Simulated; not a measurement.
The multiplicity was assumed; other spin states weren't computed. def2 core potentials replace the inner electrons of Hf.

Species: Hf2O4 started as a ring (charge 0, multiplicity 1).

Calculation: the program with r2SCAN-D4/def2-SVP. No frequencies were computed at this level.

Input:
```yaml
crystal:
  periodic: [false, false, false]
  atoms:
    - { symbol: Hf, position_ang: [1.481013, 0.001644, -0.003631] }
    - { symbol: Hf, position_ang: [-1.479909, -0.001609, 0.003303] }
    - { symbol: O, position_ang: [-0.000806, 1.326515, 0.002596] }
    - { symbol: O, position_ang: [0.002038, -1.326473, -0.004502] }
    - { symbol: O, position_ang: [2.515343, -0.000933, 1.432333] }
    - { symbol: O, position_ang: [-2.517779, 0.000956, -1.4301] }
basis:
  gaussian: { orbitals: def2-svp }
hamiltonian:
  xc: r2scan
  dispersion: d4
relax:
  max_steps: 150
```

Output:

```
Functional definition: r2SCAN
1200 factors; their error is unknown
mean field evaluation 1: about -10766.6878 eV, gradient 1.3e2 eV
mean field evaluation 2: about -10240.3352 eV, gradient 4.1e2 eV
mean field evaluation 4: about -10789.1804 eV, gradient 7.1e1 eV
mean field evaluation 8: about -10798.9713 eV, gradient 6.4e-1 eV
mean field evaluation 16: about -10798.8769 eV, gradient 2.4e-3 eV
mean field -10798.87688240 eV, -396.8514056864 hartree, gradient 2.0e-5 eV, S^2 0.000000; 0 other end points of the search recorded, 0 dependent functions left out
reference -10798.87690289 eV, -396.8514064397 hartree; 28, 28 occupied and 92, 92 virtual orbitals, 1200 factors
relax step   1: F+E_penalty+E_count = -10798.91573941 eV  Δ(F+E_penalty+E_count) = +0.000e0 eV  max|allowed force component| = 1.649e0 eV/Å  Δτ_max = 0.0000 Å  (33 SCF iters, accepted)
these checks for a lower state are left out or cut short: starts, cluster_reference, orbital_swaps, neighbouring_geometries, increment
1200 factors; their error is unknown
mean field -10798.77790731 eV, -396.8477684192 hartree, gradient 1.5e-5 eV, S^2 0.000000; 0 other end points of the search recorded, 0 dependent functions left out
reference -10798.77792644 eV, -396.8477691222 hartree; 28, 28 occupied and 92, 92 virtual orbitals, 1200 factors
relax step   2: F+E_penalty+E_count = -10798.81702944 eV  Δ(F+E_penalty+E_count) = +9.871e-2 eV  max|allowed force component| = 2.259e0 eV/Å  Δτ_max = 0.1956 Å  (43 SCF iters, rejected (line search))
these checks for a lower state are left out or cut short: starts, cluster_reference, orbital_swaps, neighbouring_geometries, increment
1200 factors; their error is unknown
mean field evaluation 32: about -10799.1773 eV, gradient 2.3e-1 eV
mean field -10799.07740023 eV, -396.8587745808 hartree, gradient 1.5e-5 eV, S^2 0.000000; 0 other end points of the search recorded, 0 dependent functions left out
reference -10799.07742025 eV, -396.8587753167 hartree; 28, 28 occupied and 92, 92 virtual orbitals, 1200 factors
relax step   3: F+E_penalty+E_count = -10799.11651081 eV  Δ(F+E_penalty+E_count) = -2.008e-1 eV  max|allowed force component| = 4.170e-1 eV/Å  Δτ_max = 0.0956 Å  (38 SCF iters, accepted)
these checks for a lower state are left out or cut short: starts, cluster_reference, orbital_swaps, neighbouring_geometries, increment
1200 factors; their error is unknown
mean field -10799.11176220 eV, -396.8600373598 hartree, gradient 2.0e-5 eV, S^2 0.000000; 0 other end points of the search recorded, 0 dependent functions left out
reference -10799.11178197 eV, -396.8600380867 hartree; 28, 28 occupied and 92, 92 virtual orbitals, 1200 factors
relax step   4: F+E_penalty+E_count = -10799.15128993 eV  Δ(F+E_penalty+E_count) = -3.478e-2 eV  max|allowed force component| = 1.275e-1 eV/Å  Δτ_max = 0.0698 Å  (38 SCF iters, accepted)
these checks for a lower state are left out or cut short: starts, cluster_reference, orbital_swaps, neighbouring_geometries, increment
1200 factors; their error is unknown
mean field -10799.11442832 eV, -396.8601353380 hartree, gradient 2.3e-5 eV, S^2 0.000000; 0 other end points of the search recorded, 0 dependent functions left out
reference -10799.11444802 eV, -396.8601360621 hartree; 28, 28 occupied and 92, 92 virtual orbitals, 1200 factors
relax step   5: F+E_penalty+E_count = -10799.15406196 eV  Δ(F+E_penalty+E_count) = -2.772e-3 eV  max|allowed force component| = 6.797e-2 eV/Å  Δτ_max = 0.0242 Å  (33 SCF iters, accepted)
these checks for a lower state are left out or cut short: starts, cluster_reference, orbital_swaps, neighbouring_geometries, increment
1200 factors; their error is unknown
mean field -10799.11467421 eV, -396.8601443744 hartree, gradient 1.2e-5 eV, S^2 0.000000; 0 other end points of the search recorded, 0 dependent functions left out
reference -10799.11469393 eV, -396.8601450991 hartree; 28, 28 occupied and 92, 92 virtual orbitals, 1200 factors
relax step   6: F+E_penalty+E_count = -10799.15428818 eV  Δ(F+E_penalty+E_count) = -2.262e-4 eV  max|allowed force component| = 3.088e-3 eV/Å  Δτ_max = 0.0020 Å  (34 SCF iters, accepted)
1200 factors; their error is unknown
mean field evaluation 64: about -10799.1147 eV, gradient 8.8e-4 eV
mean field -10799.11467421 eV, -396.8601443744 hartree, gradient 1.3e-5 eV, S^2 0.000000; 1 other end points of the search recorded, 0 dependent functions left out
reference -10799.11469393 eV, -396.8601450991 hartree; 28, 28 occupied and 92, 92 virtual orbitals, 1200 factors
Total energy: -10799.15430790 eV, -396.8616008856 hartree
Atom 0 at     1.482942     0.002041    -0.145158 Å, force     0.002970     0.000022     0.001012 eV/Å
Atom 1 at    -1.482873    -0.002008     0.145168 Å, force    -0.003089    -0.000027    -0.001137 eV/Å
Atom 2 at    -0.001416     1.301985     0.003347 Å, force     0.000065     0.000042     0.000077 eV/Å
Atom 3 at     0.001470    -1.301951    -0.003528 Å, force     0.000004    -0.000038     0.000078 eV/Å
Atom 4 at     2.336998    -0.001143     1.421185 Å, force    -0.000360     0.000005    -0.001119 eV/Å
Atom 5 at    -2.337221     0.001176    -1.421015 Å, force     0.000409    -0.000004     0.001088 eV/Å
Dipole moment:     0.000224     0.000000     0.000041 e Å
```

Cost: roughly 40 core-seconds.
